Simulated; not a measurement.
These are the eigenvalues of the occupied orbitals of an atom or ion with whole-number occupations (hartree). Method: Dirac Kohn-Sham, BLYP, spin-unpolarised, spherical densities, finite nucleus; Fermi nuclear charge, rms radius of each element as measured or else 0.836 A^(1/3) + 0.57 fm; computed with a radial shooting solver on a logarithmic mesh with Libxc functionals.

| orbital | eigenvalue |
|---|---|
| 1s1/2 | -5495.060 |
| 2s1/2 | -1070.429 |
| 2p1/2 | -1037.910 |
| 2p3/2 | -799.5042 |
| 3s1/2 | -279.9990 |
| 3p1/2 | -264.6685 |
| 3p3/2 | -208.2769 |
| 3d3/2 | -184.1663 |
| 3d5/2 | -173.5058 |
| 4s1/2 | -76.63523 |
| 4p1/2 | -69.41658 |
| 4p3/2 | -53.97128 |
| 4d3/2 | -42.59790 |
| 4d5/2 | -39.88909 |
| 4f5/2 | -24.90101 |
| 4f7/2 | -24.13952 |
| 5s1/2 | -19.09135 |
| 5p1/2 | -16.05961 |
| 5p3/2 | -11.97877 |
| 5d3/2 | -7.54012 |
| 5d5/2 | -6.93812 |
| 6s1/2 | -4.02520 |
| 6p1/2 | -3.08037 |
| 6p3/2 | -2.38901 |
| 5f5/2 | -2.00719 |
| 5f7/2 | -1.91213 |

Which element is it, and in what charge state? The configuration may be excited. Open shells, if any, fill j = l - 1/2 first.

Answer. Z = 102, nobelium, charge +4: No4+ in [Rn] 5f12. The list shows which subshells hold electrons but not how many an open one holds; the 1s level, -5495.1 hartree, gives Z - s = 104.8 by -(Z - s)^2/2, which with screening and relativity narrows Z to a few neighbours, and the depths of the outer levels then fix element, charge and occupations together.

Cost: the calculation behind this took 0.25 s on one thread (processor not recorded).
